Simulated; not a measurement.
All-electron atom: Lv I in [Rn] 5f14 6d10 7s2 7p4 (a chosen configuration; the ground configuration is not known).

Calculated with a radial shooting solver on a logarithmic mesh with Libxc functionals: Dirac Kohn-Sham, LDA (Slater exchange, VWN5 correlation), spin-unpolarised, spherical densities, point nucleus; open shells fill j = l - 1/2 first.

Energy parts (eV):
| part | energy |
|---|---|
| total | -1428290.11 |
| kinetic | 2217572.04 |
| electron-nucleus | -4125732.01 |
| Hartree | 499887.37 |
| exchange-correlation | -20017.51 |

Orbitals (lengths in bohr, moments of r in powers of bohr; r(max) is where P^2 peaks; r(90%) holds 90 % of the orbital's charge):
[
 {"orbital": "1s1/2", "occ.": "2", "eigenvalue (eV)": "-213419.2", "<r^4>": "4.751e-08", "r(90%)": "0.0174", "r(max)": "0.004637", "<1/r>": "215.5"},
 {"orbital": "2s1/2", "occ.": "2", "eigenvalue (eV)": "-44207.56", "<r^4>": "5.542e-06", "r(90%)": "0.0604", "r(max)": "0.03185", "<1/r>": "58.45"},
 {"orbital": "2p1/2", "occ.": "2", "eigenvalue (eV)": "-42817.35", "<r^4>": "2.868e-06", "r(90%)": "0.0507", "r(max)": "0.02023", "<1/r>": "57.84"},
 {"orbital": "2p3/2", "occ.": "4", "eigenvalue (eV)": "-29382.88", "<r^4>": "9.994e-06", "r(90%)": "0.0699", "r(max)": "0.03316", "<1/r>": "29.99"},
 {"orbital": "3s1/2", "occ.": "2", "eigenvalue (eV)": "-11936.38", "<r^4>": "0.0002039", "r(90%)": "0.148", "r(max)": "0.09273", "<1/r>": "19.95"},
 {"orbital": "3p1/2", "occ.": "2", "eigenvalue (eV)": "-11333.80", "<r^4>": "0.0001649", "r(90%)": "0.141", "r(max)": "0.08427", "<1/r>": "19.70"},
 {"orbital": "3p3/2", "occ.": "4", "eigenvalue (eV)": "-8059.797", "<r^4>": "0.0004044", "r(90%)": "0.176", "r(max)": "0.1092", "<1/r>": "12.28"},
 {"orbital": "3d3/2", "occ.": "4", "eigenvalue (eV)": "-7251.479", "<r^4>": "0.0002410", "r(90%)": "0.155", "r(max)": "0.08222", "<1/r>": "12.18"},
 {"orbital": "3d5/2", "occ.": "6", "eigenvalue (eV)": "-6725.702", "<r^4>": "0.0002991", "r(90%)": "0.164", "r(max)": "0.08812", "<1/r>": "11.21"},
 {"orbital": "4s1/2", "occ.": "2", "eigenvalue (eV)": "-3475.950", "<r^4>": "0.003832", "r(90%)": "0.307", "r(max)": "0.2061", "<1/r>": "8.347"},
 {"orbital": "4p1/2", "occ.": "2", "eigenvalue (eV)": "-3193.653", "<r^4>": "0.003701", "r(90%)": "0.305", "r(max)": "0.2009", "<1/r>": "8.174"},
 {"orbital": "4p3/2", "occ.": "4", "eigenvalue (eV)": "-2249.088", "<r^4>": "0.007955", "r(90%)": "0.368", "r(max)": "0.2462", "<1/r>": "5.664"},
 {"orbital": "4d3/2", "occ.": "4", "eigenvalue (eV)": "-1852.835", "<r^4>": "0.007423", "r(90%)": "0.364", "r(max)": "0.2322", "<1/r>": "5.500"},
 {"orbital": "4d5/2", "occ.": "6", "eigenvalue (eV)": "-1708.611", "<r^4>": "0.008838", "r(90%)": "0.380", "r(max)": "0.2434", "<1/r>": "5.150"},
 {"orbital": "4f5/2", "occ.": "6", "eigenvalue (eV)": "-1189.716", "<r^4>": "0.007013", "r(90%)": "0.360", "r(max)": "0.1976", "<1/r>": "4.943"},
 {"orbital": "4f7/2", "occ.": "8", "eigenvalue (eV)": "-1146.770", "<r^4>": "0.007602", "r(90%)": "0.367", "r(max)": "0.2024", "<1/r>": "4.814"},
 {"orbital": "5s1/2", "occ.": "2", "eigenvalue (eV)": "-941.0402", "<r^4>": "0.05393", "r(90%)": "0.591", "r(max)": "0.4088", "<1/r>": "3.838"},
 {"orbital": "5p1/2", "occ.": "2", "eigenvalue (eV)": "-815.6584", "<r^4>": "0.05875", "r(90%)": "0.604", "r(max)": "0.4126", "<1/r>": "3.699"},
 {"orbital": "5p3/2", "occ.": "4", "eigenvalue (eV)": "-536.8278", "<r^4>": "0.1243", "r(90%)": "0.728", "r(max)": "0.4965", "<1/r>": "2.730"},
 {"orbital": "5d3/2", "occ.": "4", "eigenvalue (eV)": "-367.1520", "<r^4>": "0.1585", "r(90%)": "0.777", "r(max)": "0.5100", "<1/r>": "2.533"},
 {"orbital": "5d5/2", "occ.": "6", "eigenvalue (eV)": "-329.3074", "<r^4>": "0.1899", "r(90%)": "0.812", "r(max)": "0.5326", "<1/r>": "2.387"},
 {"orbital": "5f5/2", "occ.": "6", "eigenvalue (eV)": "-126.6781", "<r^4>": "0.3505", "r(90%)": "0.948", "r(max)": "0.5624", "<1/r>": "2.044"},
 {"orbital": "5f7/2", "occ.": "8", "eigenvalue (eV)": "-118.1493", "<r^4>": "0.3854", "r(90%)": "0.971", "r(max)": "0.5742", "<1/r>": "1.990"},
 {"orbital": "6s1/2", "occ.": "2", "eigenvalue (eV)": "-190.8060", "<r^4>": "0.8491", "r(90%)": "1.17", "r(max)": "0.7977", "<1/r>": "1.729"},
 {"orbital": "6p1/2", "occ.": "2", "eigenvalue (eV)": "-144.0033", "<r^4>": "1.098", "r(90%)": "1.25", "r(max)": "0.8339", "<1/r>": "1.607"},
 {"orbital": "6p3/2", "occ.": "4", "eigenvalue (eV)": "-80.2660", "<r^4>": "2.705", "r(90%)": "1.57", "r(max)": "1.024", "<1/r>": "1.197"},
 {"orbital": "6d3/2", "occ.": "4", "eigenvalue (eV)": "-28.0078", "<r^4>": "7.115", "r(90%)": "2.00", "r(max)": "1.183", "<1/r>": "0.9579"},
 {"orbital": "6d5/2", "occ.": "6", "eigenvalue (eV)": "-22.4397", "<r^4>": "9.591", "r(90%)": "2.16", "r(max)": "1.251", "<1/r>": "0.8886"},
 {"orbital": "7s1/2", "occ.": "2", "eigenvalue (eV)": "-20.7760", "<r^4>": "28.04", "r(90%)": "2.83", "r(max)": "1.738", "<1/r>": "0.6690"},
 {"orbital": "7p1/2", "occ.": "2", "eigenvalue (eV)": "-9.9981", "<r^4>": "65.63", "r(90%)": "3.50", "r(max)": "1.990", "<1/r>": "0.5487"},
 {"orbital": "7p3/2", "occ.": "2", "eigenvalue (eV)": "-3.7821", "<r^4>": "321.5", "r(90%)": "5.21", "r(max)": "2.759", "<1/r>": "0.3661"}
]

The highest occupied level is 7p3/2 at -3.782 eV. Summed over all electrons, <r^2> = 95.33 bohr^2, which gives a Langevin (diamagnetic) susceptibility term of -75.5 x 10^-6 cm^3/mol.

Run time: the calculation behind this took 0.32 s of wall time on one thread of Arm Neoverse N1. The host was shared with other jobs.
